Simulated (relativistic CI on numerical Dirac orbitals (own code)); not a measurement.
Forbidden transitions in Mc91+

Method of calculation: Dirac-Coulomb-Breit CI, orbitals from a KLI potential per configuration, model QED (radiative potential, 1s self-energy scaled to tabulated hydrogen-like ionisation energies up to Z = 110 and extrapolated), unscaled Slater integrals (own radial code, finite nucleus).

Configuration list (outside the closed core [Ne]): 3s²3p⁶3d⁶, 3s²3p⁵3d⁷, 3s²3p⁴3d⁸, 3s3p⁶3d⁷, 3p⁶3d⁸, 3s²3p⁶3d⁵4s, 3s3p⁵3d⁸, 3s²3p⁶3d⁵4p, 3s²3p⁶3d⁵4d, 3s²3p⁴3d⁷4s, 3s²3p⁵3d⁶4s, 3s²3p⁶3d⁵4f, 3s²3p⁶3d⁴4s², 3s²3p⁶3d⁵5s, 3s²3p⁵3d⁵4s², 3s3p⁶3d⁶4s. Levels of other configurations are missing.

| λ vac (nm) | Lower | Upper | Type | A (s⁻¹) | E lower (Ry) | E upper (Ry) |
| --- | --- | --- | --- | --- | --- | --- |
| 2.1130 | 3s²3p⁶3d⁶ ³P2 [2] | 3s²3p⁶3d⁶ ³F3 [13] | M1 | 2.19e+08 | 1.2380 | 44.3655 |
| 2.1603 | 3s²3p⁶3d⁶ ³G5 [7] | 3s²3p⁶3d⁶ ¹G4 [23] | M1 | 8.62e+08 | 40.7853 | 82.9680 |
| 2.1609 | 3s²3p⁶3d⁶ ³F4 [1] | 3s²3p⁶3d⁶ ³D3 [10] | M1 | 3.40e+08 | 0.0000 | 42.1715 |
| 2.1627 | 3s²3p⁶3d⁶ ⁵D1 [8] | 3s²3p⁶3d⁶ ³D1 [24] | M1 | 8.11e+08 | 40.8770 | 83.0135 |
| 2.1848 | 3s²3p⁶3d⁶ ⁵D4 [4] | 3s²3p⁶3d⁶ ⁵D3 [20] | M1 | 8.94e+08 | 39.9856 | 81.6951 |
| 2.1919 | 3s²3p⁶3d⁶ ⁵D3 [5] | 3s²3p⁶3d⁶ ⁵D3 [20] | M1 | 1.14e+09 | 40.1217 | 81.6951 |
| 2.2034 | 3s²3p⁶3d⁶ ³F2 [9] | 3s²3p⁶3d⁶ ³F2 [26] | M1 | 7.46e+08 | 42.0335 | 83.3906 |
| 2.2106 | 3s²3p⁶3d⁶ ⁵D4 [4] | 3s²3p⁶3d⁶ ³H4 [18] | M1 | 2.22e+09 | 39.9856 | 81.2076 |
| 2.2108 | 3s²3p⁶3d⁶ ³D3 [10] | 3s²3p⁶3d⁶ ³F2 [26] | M1 | 4.49e+08 | 42.1715 | 83.3906 |
| 2.2135 | 3s²3p⁶3d⁶ ³H6 [6] | 3s²3p⁶3d⁶ ¹I6 [21] | M1 | 6.60e+08 | 40.6019 | 81.7696 |
| 2.2215 | 3s²3p⁶3d⁶ ³H6 [6] | 3s²3p⁶3d⁶ ³H5 [19] | M1 | 9.09e+08 | 40.6019 | 81.6231 |
| 2.2235 | 3s²3p⁶3d⁶ ³G5 [7] | 3s²3p⁶3d⁶ ¹I6 [21] | M1 | 2.77e+08 | 40.7853 | 81.7696 |
| 2.2262 | 3s²3p⁶3d⁶ ³P2 [2] | 3s²3p⁶3d⁶ ³D3 [10] | M1 | 1.67e+08 | 1.2380 | 42.1715 |
| 2.2314 | 3s²3p⁶3d⁶ ³G5 [7] | 3s²3p⁶3d⁶ ³H5 [19] | M1 | 4.51e+08 | 40.7853 | 81.6231 |
| 2.2337 | 3s²3p⁶3d⁶ ³P2 [2] | 3s²3p⁶3d⁶ ³F2 [9] | M1 | 1.02e+09 | 1.2380 | 42.0335 |
| 2.2343 | 3s²3p⁶3d⁶ ³F4 [1] | 3s²3p⁶3d⁶ ³G5 [7] | M1 | 3.56e+08 | 0.0000 | 40.7853 |
| 2.2346 | 3s²3p⁶3d⁶ ³F2 [9] | 3s²3p⁶3d⁶ ³F3 [22] | M1 | 4.76e+08 | 42.0335 | 82.8131 |
| 2.2391 | 3s²3p⁶3d⁶ ⁵D3 [5] | 3s²3p⁶3d⁶ ⁵D2 [16] | M1 | 2.74e+09 | 40.1217 | 80.8188 |
| 2.2422 | 3s²3p⁶3d⁶ ³D3 [10] | 3s²3p⁶3d⁶ ³F3 [22] | M1 | 7.74e+08 | 42.1715 | 82.8131 |
| 2.2544 | 3s²3p⁶3d⁶ ³G5 [7] | 3s²3p⁶3d⁶ ³H4 [18] | M1 | 4.04e+08 | 40.7853 | 81.2076 |
| 2.2565 | 3s²3p⁶3d⁶ ³P0 [3] | 3s²3p⁶3d⁶ ³P1 [14] | M1 | 8.02e+08 | 4.1138 | 44.4982 |
| 2.2628 | 3s²3p⁶3d⁶ ⁵D1 [8] | 3s²3p⁶3d⁶ ⁵D0 [17] | M1 | 4.09e+09 | 40.8770 | 81.1491 |
| 2.2713 | 3s²3p⁶3d⁶ ³F4 [1] | 3s²3p⁶3d⁶ ⁵D3 [5] | M1 | 1.47e+09 | 0.0000 | 40.1217 |
| 2.2790 | 3s²3p⁶3d⁶ ³F4 [1] | 3s²3p⁶3d⁶ ⁵D4 [4] | M1 | 1.70e+09 | 0.0000 | 39.9856 |
| 2.2815 | 3s²3p⁶3d⁶ ⁵D1 [8] | 3s²3p⁶3d⁶ ⁵D2 [16] | M1 | 9.02e+08 | 40.8770 | 80.8188 |
| 2.2976 | 3s²3p⁶3d⁶ ³F2 [9] | 3s²3p⁶3d⁶ ⁵D3 [20] | M1 | 4.36e+08 | 42.0335 | 81.6951 |
| 2.2989 | 3s²3p⁶3d⁶ ³P2 [2] | 3s²3p⁶3d⁶ ⁵D1 [8] | M1 | 2.01e+09 | 1.2380 | 40.8770 |
| 2.3436 | 3s²3p⁶3d⁶ ³P2 [2] | 3s²3p⁶3d⁶ ⁵D3 [5] | M1 | 5.36e+08 | 1.2380 | 40.1217 |
| 2.3509 | 3s²3p⁶3d⁶ ¹G4 [12] | 3s²3p⁶3d⁶ ³F3 [22] | M1 | 4.94e+08 | 44.0498 | 82.8131 |
| 2.4253 | 3s²3p⁶3d⁶ ¹G4 [12] | 3s²3p⁶3d⁶ ³H5 [19] | M1 | 2.87e+08 | 44.0498 | 81.6231 |

Terms are leading LS components. Brackets give the number of a level in order of energy, since labels repeat. The list gives strong lines, with weight on those to low levels, among the lowest 200 of 2758 levels, so that lines to higher ones, which can be the strongest, are missing. Levels whose partners in the same complex of configurations lie outside the list can be far off, and so can their lines. Rates are taken at the computed energies, electric ones in the length gauge.

At this charge energies of transitions that change n are usually good to better than 1 %, and those within a shell (Δn = 0) to a few per cent.

LS names give the leading component of a level, which can be under half, so a name can repeat, a term be missing and a line seem to break the LS rules.

The calculation behind this took 1.2 s of wall time on one thread (processor not recorded).
